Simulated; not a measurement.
Input (CCSD(T)/def2-TZVPPD):
A basis named .json is the Basis Set Exchange file of that set.

Input:
```yaml
crystal:
  periodic: [false, false, false]
  atoms:
    - {symbol: Tl, position_ang: [-0.00000000, -0.00000000, -1.24610888]}
    - {symbol: I, position_ang: [0.00000000, 0.00000000, 1.90443055]}
basis:
  gaussian:
    orbitals: def2-TZVPPD.json
total_charge: -1
magnetization: {spin_polarized: true, initial_magnetization: 1}
correlation: {method: ccsd_t, electrons: outside_noble_gas}
```

Output:

```
Functional definition: HF
integrals: 0.30 GiB planned
1046 factors; integrals over basis functions are off by at most 4.1e-4 eV
mean field: 0.59 GiB planned
mean field evaluation 1: about -12741.7940 eV, gradient 8.9e0 eV
mean field evaluation 2: about -12741.8288 eV, gradient 8.8e0 eV
mean field evaluation 4: about -12742.4173 eV, gradient 1.4e0 eV
mean field evaluation 8: about -12742.5033 eV, gradient 3.0e-1 eV
mean field evaluation 16: about -12742.5082 eV, gradient 1.9e-6 eV
mean field evaluation 32: about -12742.5082 eV, gradient 1.0e-3 eV
mean field evaluation 64: about -12742.3093 eV, gradient 3.0e0 eV
mean field evaluation 96: about -12740.8683 eV, gradient 9.8e0 eV
mean field evaluation 128: about -12742.5072 eV, gradient 1.7e-1 eV
mean field evaluation 160: about -12741.6789 eV, gradient 4.8e-4 eV
mean field evaluation 192: about -12740.0917 eV, gradient 6.3e-1 eV
mean field evaluation 224: about -12740.0668 eV, gradient 1.5e-1 eV
mean field evaluation 256: about -12738.8088 eV, gradient 1.7e0 eV
mean field evaluation 288: about -12738.7568 eV, gradient 6.6e-2 eV
mean field evaluation 320: about -12737.9184 eV, gradient 8.4e0 eV
mean field evaluation 352: about -12738.4483 eV, gradient 3.1e-3 eV
mean field evaluation 384: about -12735.3649 eV, gradient 1.6e1 eV
mean field evaluation 416: about -12741.6788 eV, gradient 3.3e-2 eV
mean field evaluation 448: about -12740.8865 eV, gradient 2.3e-4 eV
mean field evaluation 480: about -12738.8070 eV, gradient 3.9e-1 eV
mean field evaluation 512: about -12738.8027 eV, gradient 6.0e-3 eV
mean field evaluation 544: about -12738.7572 eV, gradient 1.9e-2 eV
mean field evaluation 576: about -12738.9997 eV, gradient 5.2e-1 eV
mean field evaluation 608: about -12739.0207 eV, gradient 8.8e-4 eV
mean field evaluation 640: about -12738.2900 eV, gradient 8.8e-3 eV
mean field evaluation 672: about -12738.6555 eV, gradient 3.6e0 eV
mean field evaluation 704: about -12738.6545 eV, gradient 3.6e0 eV
mean field evaluation 736: about -12738.3448 eV, gradient 5.8e-1 eV
mean field evaluation 768: about -12740.8567 eV, gradient 1.6e-1 eV
mean field -12742.50816366 eV, -468.2785378322 hartree, gradient 1.9e-6 eV, S^2 0.760513; 13 other end points of the search recorded, 0 dependent functions left out
determinant -12742.50816366 eV, -468.2785378322 hartree, with singles and doubles -12748.04007631 eV, -468.4818318724 hartree
determinant -12741.67889796 eV, -468.2480628797 hartree, with singles and doubles -12747.21497049 eV, -468.4515097930 hartree
determinant -12740.88647255 eV, -468.2189417832 hartree, with singles and doubles -12746.51104119 eV, -468.4256408684 hartree
determinant -12740.06500521 eV, -468.1887534154 hartree, with singles and doubles -12745.56648751 eV, -468.3909291607 hartree
determinant -12739.17520181 eV, -468.1560537436 hartree, with singles and doubles -12744.36425309 eV, -468.3467478606 hartree
determinant -12739.02074612 eV, -468.1503776017 hartree, with singles and doubles -12744.33722110 eV, -468.3457544534 hartree
18 core orbitals not correlated
reference -12742.50816366 eV, -468.2785378322 hartree; 6, 5 occupied and 91, 92 virtual orbitals, 1046 factors
second order -4.90966153 eV of doubles, -0.00000000 eV of singles
coupled cluster: 0.59 GiB planned
cycle   1  -5.49688619 eV  change   -1.5e-1 eV  update   1.7e-2
cycle   2  -5.50180911 eV  change   -4.9e-3 eV  update   4.5e-3
cycle   3  -5.50224854 eV  change   -4.4e-4 eV  update   2.1e-3
cycle   4  -5.50276532 eV  change   -5.2e-4 eV  update   8.1e-4
cycle   5  -5.50285148 eV  change   -8.6e-5 eV  update   3.2e-4
cycle   6  -5.50286102 eV  change   -9.5e-6 eV  update   1.2e-4
cycle   7  -5.50286522 eV  change   -4.2e-6 eV  update   4.5e-5
cycle   8  -5.50286908 eV  change   -3.9e-6 eV  update   1.7e-5
cycle   9  -5.50286877 eV  change    3.1e-7 eV  update   5.6e-6
perturbative correction -0.22360686 eV, -0.0082174007 hartree
Total energy: -12748.23463929 eV, -468.4889819301 hartree
```
